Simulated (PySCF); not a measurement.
Mayer bond orders and bond lengths

C₆H₈P₂S.
Numbering: `[CH3:1][S:2][c:3]1[p:4][cH:5][p:6][cH:7][c:8]1[CH3:9]` (hydrogens: H10, H11, H12 on C1; H13 on C5; H14 on C7; H15, H16, H17 on C9)

Cartesian coordinates in Å at the GFN2-xTB level; atoms count from 1:
```xyz
17
C6H8P2S angstrom
C     -2.005    2.024   -1.010
S     -1.787    0.295   -0.525
C     -0.077    0.213   -0.073
P      0.860    1.689   -0.208
C      2.431    1.211    0.307
P      3.057   -0.303    0.847
C      1.660   -1.328    0.752
C      0.369   -1.046    0.354
C     -0.634   -2.162    0.379
H     -1.358    2.258   -1.852
H     -1.784    2.675   -0.167
H     -3.048    2.122   -1.298
H      3.151    2.025    0.282
H      1.852   -2.352    1.057
H     -1.043   -2.320   -0.619
H     -1.467   -1.902    1.033
H     -0.186   -3.088    0.729
```

Bond orders from the PBE0/pcSseg-1 density (PySCF). Isolated species at its GFN2-xTB geometry (one conformer only).

Question: How far do the computed orders between heavy atoms stray from the drawn ones?

Answer: The largest departure is 0.287, at C3–P4 (drawn aromatic, 1.213), counting aromatic bonds as 1.5. The bonds drawn aromatic range from 1.21 to 1.50.

Question: Give the Mayer order of every bond, beside its length.

Answer: 
| bond | drawn as | length (Å) | Mayer order |
| --- | --- | --- | --- |
| C1–S2 | single | 1.809 | 1.005 |
| S2–C3 | single | 1.771 | 1.081 |
| C3–P4 | aromatic | 1.753 | 1.213 |
| P4–C5 | aromatic | 1.722 | 1.339 |
| C5–P6 | aromatic | 1.724 | 1.315 |
| P6–C7 | aromatic | 1.736 | 1.302 |
| C7–C8 | aromatic | 1.381 | 1.502 |
| C8–C9 | single | 1.501 | 1.099 |
| C8–C3 | aromatic | 1.402 | 1.314 |
| C1–H10 | single | 1.088 | 0.934 |
| C1–H11 | single | 1.087 | 0.934 |
| C1–H12 | single | 1.086 | 0.948 |
| C5–H13 | single | 1.087 | 0.933 |
| C7–H14 | single | 1.085 | 0.905 |
| C9–H15 | single | 1.090 | 0.930 |
| C9–H16 | single | 1.090 | 0.930 |
| C9–H17 | single | 1.087 | 0.943 |

Bonds between the same two heavy elements. C–S: lowest C1–S2 (1.005, 1.809 Å), highest S2–C3 (1.081, 1.771 Å). C–P: lowest C3–P4 (1.213, 1.753 Å), highest P4–C5 (1.339, 1.722 Å). C–C: lowest C8–C9 (1.099, 1.501 Å), highest C7–C8 (1.502, 1.381 Å).

Question: Sum the orders of all bonds at each heavy atom with more than one neighbour and set the sums beside the valence in the SMILES.

Answer: C1 3.821 (drawn 4), S2 2.086 (drawn 2), C3 3.608 (drawn 4), P4 2.552 (drawn 3), C5 3.587 (drawn 4), P6 2.617 (drawn 3), C7 3.709 (drawn 4), C8 3.915 (drawn 4), C9 3.902 (drawn 4). Orders between atoms that aren't bonded are not in these sums.

For a closed shell the Mayer order of atoms A and B is Σ (PS)μν (PS)νμ over the basis functions μ on A and ν on B, with P the density and S the overlap matrix.

The run behind these numbers computed NMR shieldings as well. Cost: about 1.7 min of CPU time on one thread; the machine was shared, so the figure is rough.
